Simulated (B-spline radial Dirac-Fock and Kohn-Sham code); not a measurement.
Radiative decay of the 3p3/2 hole in Fr

System: neutral francium, [Rn] 7s1.

Input file task.json (cfg lists n, l and occupation; rrms is the nuclear radius in fm):

```json
{"items": [{
  "Z": 87,
  "q": 0,
  "cfg": [[1, 0, 2], [2, 0, 2], [2, 1, 6], [3, 0, 2], [3, 1, 6], [3, 2, 10], [4, 0, 2], [4, 1, 6], [4, 2, 10], [4, 3, 14], [5, 0, 2], [5, 1, 6], [5, 2, 10], [6, 0, 2], [6, 1, 6], [7, 0, 1]],
  "A": 223,
  "rrms": 5.6951,
  "do": ["binding", "quiet", "decay"],
  "holes": ["K", "L1", "L2", "L3", "M1", "M2", "M3", "M4", "M5", "N1", "N2", "N3", "N4", "N5", "N6", "N7"]
}]}
```

Command: `python xray_run.py task.json out`

Model: one-electron (LDA, Dirac) transition rates at Dirac-Fock energies. Program: a radial B-spline solver.

```
 line  multipole  energy (eV)  rate (s⁻¹)  share (%)
M3-M4         E1        531.7    2.19e+11      0.148
M3-M5         E1        666.9    4.11e+12       2.77
M3-N1         E1       2506.9    2.24e+13       15.1
M3-N2         E2       2654.3    7.00e+10     0.0472
M3-N3         E2       2822.2    5.88e+10     0.0396
M3-N4         E1       3060.3    1.11e+13       7.49
   Mγ         E1       3091.5    8.46e+13       57.1
M3-N6         E2       3404.9    1.76e+11      0.119
M3-N7         E2       3412.3    1.04e+12      0.703
M3-O1         E1       3426.6    5.37e+12       3.62
M3-O4         E1       3602.4    2.06e+12       1.39
M3-O5         E1       3607.4    1.59e+13       10.7
M3-P1         E1            –    9.84e+11      0.664
M3-Q1         E1       3666.5    6.62e+10     0.0447
```

The listed lines hold 100.0 % of the radiative rate. A dash stands for an energy that rests on an unreliable hole state. The radiative width is 0.0976 eV in the length form and 0.0969 eV in the velocity form; the two differ because the transition energies are not eigenvalue differences of the potential that gave the orbitals.

Values without a named source are computed, but for edge energies of neutral atoms, which are taken from tables.
